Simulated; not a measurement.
Gas-phase electronic energies from the program, PBE0-D4/def2-TZVP geometries. CBS: MP2 limit from def2 TZ/QZ plus the TZ coupled-cluster correction, frozen cores. Functionals use def2-TZVPP. B3LYP here is the variant with VWN-RPA as its local correlation; programs differ in this. For Ga outer-core shells are correlated without core-valence functions, which leaves a few kJ/mol of doubt a bond. Scalar relativity is left out up to krypton. One conformer a species, not always the lowest. Close contacts that the SMILES don't draw, and that count in the energies: Cl···B 2.10 Å in `B[CH](Cl)[GaH][OH]`; Cl···B 2.13 Å in `BC(Cl)CC`.

`B[CH](Cl)[GaH][OH]` + `CCC=S` → `[OH][GaH][CH]=S` + `BC(Cl)CC`  (formal exchange of groups at a Ga–C bond)

```json
{"level": "PBE-D4", "ΔE (kcal/mol)": "2.3", "difference from CCSD(T)/CBS": "0.9"}
{"level": "r2SCAN-D4", "ΔE (kcal/mol)": "2.1", "difference from CCSD(T)/CBS": "0.7"}
{"level": "PBE0-D4", "ΔE (kcal/mol)": "2.2", "difference from CCSD(T)/CBS": "0.8"}
{"level": "B3LYP-D4", "ΔE (kcal/mol)": "1.3", "difference from CCSD(T)/CBS": "-0.1"}
{"level": "ωB97M-V", "ΔE (kcal/mol)": "1.4", "difference from CCSD(T)/CBS": "0.0"}
{"level": "B2PLYP", "ΔE (kcal/mol)": "1.3", "difference from CCSD(T)/CBS": "-0.1"}
{"level": "r2SCAN", "ΔE (kcal/mol)": "2.2", "difference from CCSD(T)/CBS": "0.8"}
{"level": "B3LYP", "ΔE (kcal/mol)": "1.3", "difference from CCSD(T)/CBS": "-0.1"}
{"level": "MP2/def2-TZVPP", "ΔE (kcal/mol)": "1.7", "difference from CCSD(T)/CBS": "0.3"}
{"level": "SCS-MP2/def2-TZVPP", "ΔE (kcal/mol)": "1.0", "difference from CCSD(T)/CBS": "-0.4"}
{"level": "CCSD/def2-TZVPP", "ΔE (kcal/mol)": "0.8", "difference from CCSD(T)/CBS": "-0.6"}
{"level": "CCSD(T)/def2-TZVPP", "ΔE (kcal/mol)": "1.0", "difference from CCSD(T)/CBS": "-0.4"}
{"level": "HF/def2-QZVPP", "ΔE (kcal/mol)": "0.4", "difference from CCSD(T)/CBS": "-1.0"}
{"level": "SCS-MP2/def2-QZVPP", "ΔE (kcal/mol)": "1.3", "difference from CCSD(T)/CBS": "-0.1"}
{"level": "MP2/CBS(def2)", "ΔE (kcal/mol)": "2.2", "difference from CCSD(T)/CBS": "0.8"}
{"level": "CCSD/CBS(def2)", "ΔE (kcal/mol)": "1.3", "difference from CCSD(T)/CBS": "-0.1"}
{"level": "CCSD(T)/CBS", "ΔE (kcal/mol)": "1.4", "difference from CCSD(T)/CBS": "0"}
```

Largest T1 diagnostic among the species: 0.016.

CCSD(T)/CBS has its own doubt, a few kJ/mol and more with outer-core shells, so smaller differences from it don't rank the levels.

Wall times of runs on species here (7 to 13 atoms): PBE-D4/def2-TZVPP single point (4 runs), 2.4 to 3.4 s each; r2SCAN-D4/def2-TZVPP single point (4 runs), 4.5 to 6 s each; B97M-V/def2-TZVPP single point (3 runs), 8 to 9 s each; wB97M-V/def2-TZVPP single point (4 runs), 11 to 14 s each; PBE0-D4/def2-TZVP relaxation (4 runs), 28 to 59 s each; PBE0-D4/def2-TZVP vibrational analysis (3 runs), 87 s to 2.3 min each. They ran on 2 to 4 threads of various AMD EPYC, Arm Neoverse and Intel Xeon processors. The hosts were shared, and the program was a development build.
